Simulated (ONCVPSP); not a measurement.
PBEsol ONCV dataset for actinium, scalar-relativistic all-electron reference.

ONCVPSP 4.0.1 input, shortened (lines: element, Z, core and valence counts, functional; n l f; lmax; l rc ep ncon nbas qcut; lloc lpopt rc5 dvloc0; l nproj debl; icmod fcfact rcfact), PBEsol, scalar-relativistic:

```
  Ac 89.00   12    5  -116133      upf
    1    0    2.00
    2    0    2.00
    2    1    6.00
    3    0    2.00
    3    1    6.00
    3    2   10.00
    4    0    2.00
    4    1    6.00
    4    2   10.00
    4    3   14.00
    5    0    2.00
    5    1    6.00
    5    2   10.00
    6    0    2.00
    6    1    6.00
    6    2    1.00
    7    0    2.00
    3
    0    2.45    0.00    4    8    4.40
    1    1.90    0.00    4    9    4.80
    2    1.85    0.00    4    9    7.10
    3    2.45    0.15    4    9    4.60
    4    1    1.65    2.00
    0    2    3.50
    1    1    3.60
    2    2    2.90
    3    2    3.10
    3    5.75    1.55
```

In the f channel the program set the typed energies aside and used 0.000, 3.100 Ha.

Poles of the logarithmic derivatives, all-electron (AE) and pseudo (PS). s: poles at -1.2, 3.3 (AE) and -1.2, 2.5, 3.7 (PS) Ha. p: poles at 1.4 (AE) and 1.0, 3.7 (PS) Ha. d: poles at -2.8, 4.1 (AE) and -2.8, 4.2 (PS) Ha. f: poles at 0.3, 3.5 (AE) and 0.3, 3.5 (PS) Ha. Test radii: s 2.48, p 1.93, d 1.87, f 2.48 bohr.

- Cutoffs needed: 24 Ha and 60 Ha (the cutoffs (Ha) at which the residual kinetic energy of the hardest occupied pseudo-wave falls to 1 and 0.1 mHa per electron) The cutoffs count occupied waves only; projector 2 of the f channel, the hardest unoccupied one, needs 73 Ha at the loose tolerance.
- Ghost test: no bound ghost flagged; GHOST(+) flagged for s at 73.2 eV
- Configuration tests: 1 of 4 tests not solved or not reliable
- rms error of d²Exc/dni dnj: 3.23 mHa without and 1.45 mHa with the model core

Run time: the ONCVPSP run behind this took 4.7 s of wall time on one thread (processor not recorded).
